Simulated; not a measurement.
Mg+, 11 electrons, occupied as [Ne] 3s1. Calculated with a radial shooting solver on a logarithmic mesh with Libxc functionals: scalar-relativistic Kohn-Sham, PBE, spin-unpolarised, spherical densities, finite nucleus; Fermi nuclear charge, rms radius 3.057 fm.

X-ray form factor f0, the Fourier transform of the density (f0(0) = 11):

| sin(theta)/lambda (1/angstrom) | f0 (electrons) |
|---|---|
| 0.05 | 10.758 |
| 0.1 | 10.163 |
| 0.15 | 9.452 |
| 0.2 | 8.756 |
| 0.25 | 8.092 |
| 0.3 | 7.442 |
| 0.4 | 6.172 |
| 0.5 | 5.016 |
| 0.6 | 4.052 |
| 0.8 | 2.737 |
| 1 | 2.033 |
| 1.25 | 1.606 |
| 1.5 | 1.389 |
| 2 | 1.118 |

The calculation behind this needed 0.05 s on one thread (processor not recorded).
